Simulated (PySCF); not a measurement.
Effect of structural changes

Computed with PySCF 2.14.0, quadratic response CAM-B3LYP/def2-TZVPD first hyperpolarisability, Taylor convention, gas phase. Geometry: PBE0-D3(BJ)/def2-TZVP.

Each molecule in one low-energy conformer.

Question: How does the norm of the vector part βᵢ = ⅓ Σⱼ (βᵢⱼⱼ + βⱼᵢⱼ + βⱼⱼᵢ) of the static first hyperpolarisability change along this series?
- CCCN (H on C replaced by CH2NH2)
- CCCO (H on C replaced by CH2OH)
- CCCC#N (H on C replaced by CH2CN)
- CCCF (H on C replaced by CH2F)
- CCB(Cl)Cl (H on C replaced by BCl2)
- CCCCl (H on C replaced by CH2Cl)
- CCB(F)F (H on C replaced by BF2)

Answer: 
```csv
molecule,static β vector norm (au),static β HRS (au),S1 (eV)
CCCN,39,17,5.96
CCCO,66,25,6.75
CCCC#N,9,10,7.70
CCCF,91,34,8.71
CCB(Cl)Cl,13,30,6.15
CCCCl,44,19,7.26
CCB(F)F,57,22,8.33
```
The norm of the vector part βᵢ = ⅓ Σⱼ (βᵢⱼⱼ + βⱼᵢⱼ + βⱼⱼᵢ) of the static first hyperpolarisability is lowest for CCCC#N and highest for CCCF.

Timing: 7 timed runs behind this (inputs of 10 to 13 atoms) took 20 to 50 s of wall time each (median 24 s), on one thread of various Arm Neoverse and Intel Xeon processors. The hosts were shared with other jobs, which can slow a run.
